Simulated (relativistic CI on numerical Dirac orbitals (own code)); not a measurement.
Hs16+: computed level list

These numbers are calculated, not measured: Dirac-Coulomb-Breit CI, orbitals from a KLI potential per configuration, model QED (radiative potential, 1s self-energy scaled to tabulated hydrogen-like ionisation energies), unscaled Slater integrals (own radial code, finite nucleus).

Configurations in the expansion (outside the closed core [Xe] 4f14 5d10 6p6): 5f⁶6s², 5f⁸, 5f⁷6s, 5f⁵6s²7s, 5f⁴6s²7s², 5f⁵6s²8s, 5f⁶7s². Levels of other configurations are missing.

| No. | Configuration | Term | J | E (eV) | % | Lifetime (s) | jj configuration (%) |
| --- | --- | --- | --- | --- | --- | --- | --- |
| 41 | 5f⁶6s² | ⁵I | 8 | 16.3714 | 36 | 3.14e-03 | 5f5/2^3 5f7/2^3 (53) |
| 42 | 5f⁶6s² | ³F | 3 | 16.5380 | 21 | 7.13e-04 | 5f5/2^4 5f7/2^2 (55) |
| 43 | 5f⁶6s² | ⁵G | 2 | 16.5519 | 27 | 3.03e-04 | 5f5/2^3 5f7/2^3 (59) |
| 44 | 5f⁶6s² | ³H | 5 | 16.9770 | 34 | 4.91e-04 | 5f5/2^3 5f7/2^3 (48) |
| 45 | 5f⁶6s² | ³O | 10 | 17.1319 | 41 | 9.36e-04 | 5f5/2^3 5f7/2^3 (92) |
| 46 | 5f⁶6s² | ⁵D | 3 | 17.1806 | 35 | 4.30e-04 | 5f5/2^3 5f7/2^3 (77) |
| 47 | 5f⁶6s² | ⁵F | 4 | 17.3362 | 25 | 1.25e-03 | 5f5/2^4 5f7/2^2 (59) |
| 48 | 5f⁶6s² | ⁵H | 6 | 17.4305 | 27 | 1.27e-03 | 5f5/2^3 5f7/2^3 (64) |
| 49 | 5f⁶6s² | ⁵F | 5 | 17.4630 | 30 | 5.62e-04 | 5f5/2^3 5f7/2^3 (48) |
| 50 | 5f⁶6s² | ³P | 1 | 17.5362 | 39 | 5.40e-04 | 5f5/2^3 5f7/2^3 (55) |
| 51 | 5f⁶6s² | ⁵L | 9 | 17.6979 | 40 | 1.13e-03 | 5f5/2^3 5f7/2^3 (76) |
| 52 | 5f⁶6s² | ³I | 7 | 17.7515 | 27 | 6.42e-04 | 5f5/2^3 5f7/2^3 (61) |
| 53 | 5f⁶6s² | ⁵D | 4 | 17.8072 | 28 | 6.12e-04 | 5f5/2^3 5f7/2^3 (67) |
| 54 | 5f⁶6s² | ³M | 8 | 17.8509 | 33 | 5.41e-04 | 5f5/2^3 5f7/2^3 (79) |
| 55 | 5f⁶6s² | ³H | 4 | 18.1020 | 27 | 6.80e-04 | 5f5/2^4 5f7/2^2 (59) |
| 56 | 5f⁶6s² | ⁵H | 5 | 18.2099 | 23 | 6.73e-04 | 5f5/2^3 5f7/2^3 (84) |
| 57 | 5f⁶6s² | ⁵G | 6 | 18.2580 | 29 | 3.72e-04 | 5f5/2^3 5f7/2^3 (73) |
| 58 | 5f⁶6s² | ³O | 11 | 18.3841 | 66 | 1.75e-03 | 5f5/2^3 5f7/2^3 (99) |
| 59 | 5f⁶6s² | ⁵P | 1 | 18.4583 | 38 | 3.06e-04 | 5f5/2^3 5f7/2^3 (94) |
| 60 | 5f⁶6s² | ⁵I | 7 | 18.6520 | 32 | 1.09e-03 | 5f5/2^3 5f7/2^3 (92) |
| 61 | 5f⁶6s² | ⁵I | 6 | 18.7608 | 27 | 6.83e-04 | 5f5/2^3 5f7/2^3 (64) |
| 62 | 5f⁶6s² | ³O | 12 | 18.7795 | 57 | 3.17e+00 | 5f5/2^3 5f7/2^3 (98) |
| 63 | 5f⁶6s² | ⁵G | 3 | 18.8111 | 21 | 4.01e-04 | 5f5/2^3 5f7/2^3 (72) |
| 64 | 5f⁶6s² | ³G | 5 | 18.8508 | 31 | 6.03e-04 | 5f5/2^3 5f7/2^3 (48) |
| 65 | 5f⁶6s² | ⁵K | 9 | 18.9110 | 40 | 6.34e-04 | 5f5/2^3 5f7/2^3 (96) |
| 66 | 5f⁶6s² | ³F | 2 | 19.0099 | 25 | 8.29e-04 | 5f5/2^4 5f7/2^2 (58) |
| 67 | 5f⁶6s² | ³H | 4 | 19.1294 | 19 | 5.40e-04 | 5f5/2^3 5f7/2^3 (70) |
| 68 | 5f⁶6s² | ³I | 5 | 19.2954 | 32 | 7.67e-04 | 5f5/2^3 5f7/2^3 (80) |
| 69 | 5f⁶6s² | ³P | 0 | 19.3601 | 43 | 2.87e-04 | 5f5/2^4 5f7/2^2 (52) |
| 70 | 5f⁶6s² | ³M | 8 | 19.4236 | 47 | 9.13e-04 | 5f5/2^3 5f7/2^3 (92) |
| 71 | 5f⁶6s² | ⁵H | 6 | 19.5375 | 24 | 5.96e-04 | 5f5/2^3 5f7/2^3 (79) |
| 72 | 5f⁶6s² | ³K | 7 | 19.5606 | 33 | 7.20e-04 | 5f5/2^3 5f7/2^3 (86) |
| 73 | 5f⁶6s² | ⁵D | 2 | 19.5705 | 24 | 4.99e-04 | 5f5/2^3 5f7/2^3 (60) |
| 74 | 5f⁶6s² | ³D | 3 | 19.6093 | 25 | 5.07e-04 | 5f5/2^3 5f7/2^3 (61) |
| 75 | 5f⁶6s² | ³K | 8 | 19.7256 | 30 | 8.56e-04 | 5f5/2^3 5f7/2^3 (53) |
| 76 | 5f⁶6s² | ⁵G | 4 | 19.7358 | 20 | 9.44e-04 | 5f5/2^3 5f7/2^3 (47) |
| 77 | 5f⁶6s² | ³N | 10 | 19.7771 | 50 | 2.69e-03 | 5f5/2^3 5f7/2^3 (96) |
| 78 | 5f⁶6s² | ³G | 3 | 19.8224 | 47 | 6.17e-04 | 5f5/2^3 5f7/2^3 (80) |
| 79 | 5f⁶6s² | ³H | 4 | 19.8709 | 31 | 3.84e-04 | 5f5/2^3 5f7/2^3 (77) |
| 80 | 5f⁶6s² | ³K | 7 | 20.0868 | 28 | 9.93e-04 | 5f5/2^3 5f7/2^3 (75) |
| 81 | 5f⁶6s² | ³F | 3 | 20.3191 | 25 | 6.02e-04 | 5f5/2^3 5f7/2^3 (60) |
| 82 | 5f⁶6s² | ³I | 5 | 20.3285 | 21 | 4.63e-04 | 5f5/2^3 5f7/2^3 (78) |
| 83 | 5f⁶6s² | ¹D | 2 | 20.3813 | 21 | 6.08e-04 | 5f5/2^3 5f7/2^3 (71) |
| 84 | 5f⁶6s² | ³M | 9 | 20.4016 | 45 | 8.44e-03 | 5f5/2^3 5f7/2^3 (94) |
| 85 | 5f⁶6s² | ³I | 6 | 20.4232 | 30 | 5.98e-04 | 5f5/2^3 5f7/2^3 (79) |
| 86 | 5f⁶6s² | ³G | 4 | 20.6481 | 23 | 4.56e-04 | 5f5/2^3 5f7/2^3 (73) |
| 87 | 5f⁶6s² | ³K | 8 | 20.6621 | 45 | 2.04e-03 | 5f5/2^3 5f7/2^3 (86) |
| 88 | 5f⁶6s² | ³F | 2 | 20.9226 | 32 | 2.82e-04 | 5f5/2^3 5f7/2^3 (71) |
| 89 | 5f⁶6s² | ³K | 7 | 20.9448 | 30 | 5.80e-04 | 5f5/2^3 5f7/2^3 (84) |
| 90 | 5f⁶6s² | ³P | 1 | 20.9453 | 41 | 4.99e-04 | 5f5/2^3 5f7/2^3 (50) |
| 91 | 5f⁶6s² | ³K | 6 | 20.9961 | 38 | 1.36e-03 | 5f5/2^3 5f7/2^3 (75) |
| 92 | 5f⁶6s² | ³I | 5 | 21.1849 | 34 | 4.15e-04 | 5f5/2^3 5f7/2^3 (74) |
| 93 | 5f⁶6s² | ³D | 3 | 21.1971 | 21 | 8.81e-04 | 5f5/2^3 5f7/2^3 (64) |
| 94 | 5f⁶6s² | ³L | 9 | 21.2183 | 59 | 1.36e-03 | 5f5/2^3 5f7/2^3 (93) |
| 95 | 5f⁶6s² | ⁵D | 4 | 21.4296 | 17 | 2.33e-04 | 5f5/2^2 5f7/2^4 (56) |
| 96 | 5f⁶6s² | ³K | 6 | 21.7305 | 36 | 3.51e-04 | 5f5/2^3 5f7/2^3 (62) |
| 97 | 5f⁶6s² | ³H | 6 | 21.7808 | 39 | 5.77e-04 | 5f5/2^3 5f7/2^3 (65) |
| 98 | 5f⁶6s² | ³F | 4 | 21.8882 | 37 | 3.86e-04 | 5f5/2^3 5f7/2^3 (64) |
| 99 | 5f⁶6s² | ⁵F | 1 | 22.0050 | 37 | 3.47e-04 | 5f5/2^3 5f7/2^3 (59) |
| 100 | 5f⁶6s² | ³L | 7 | 22.0221 | 34 | 3.91e-04 | 5f5/2^3 5f7/2^3 (87) |
| 101 | 5f⁶6s² | ⁵P | 3 | 22.0346 | 16 | 4.55e-04 | 5f5/2^3 5f7/2^3 (80) |
| 102 | 5f⁶6s² | ³G | 5 | 22.1352 | 44 | 8.72e-04 | 5f5/2^3 5f7/2^3 (91) |
| 103 | 5f⁶6s² | ³G | 4 | 22.2152 | 20 | 5.48e-04 | 5f5/2^3 5f7/2^3 (64) |
| 104 | 5f⁶6s² | ³F | 2 | 22.2522 | 27 | 2.07e-04 | 5f5/2^2 5f7/2^4 (58) |
| 105 | 5f⁶6s² | ³P | 0 | 22.3345 | 65 | 1.03e-03 | 5f5/2^3 5f7/2^3 (84) |
| 106 | 5f⁶6s² | ⁵I | 8 | 22.4894 | 29 | 3.92e-04 | 5f5/2^3 5f7/2^3 (54) |
| 107 | 5f⁶6s² | ³I | 5 | 22.5707 | 30 | 3.14e-04 | 5f5/2^3 5f7/2^3 (51) |
| 108 | 5f⁶6s² | ⁵L | 10 | 22.5970 | 31 | 3.50e-04 | 5f5/2^2 5f7/2^4 (86) |
| 109 | 5f⁶6s² | ³F | 3 | 22.6398 | 29 | 5.32e-04 | 5f5/2^3 5f7/2^3 (80) |
| 110 | 5f⁶6s² | ⁵G | 6 | 22.8023 | 36 | 4.72e-04 | 5f5/2^2 5f7/2^4 (36) |

Energies count from the lowest computed level; lifetimes are radiative, by E1, M1, E2, M2 decay to levels of this space only. Filled j subshells are mostly left out of the jj labels.

The mean weight of the leading LS term, summed over parents, in these 70 levels is 33 %, and that of the leading jj configuration (from the same eigenvectors) 71 %, so jj coupling describes them better and the LS labels are nominal.

At this charge energies of transitions that change n are usually good to better than 1 %, and those within a shell (Δn = 0) to a few per cent. Terms inside the open d or f shell come out 10 to 20 % too wide with unscaled integrals.

LS names give the leading component of a level, which can be under half, so a name can repeat, a term be missing and a line seem to break the LS rules.

Run time: the calculation behind this needed 1.1 s (wall time) on one thread (processor not recorded).
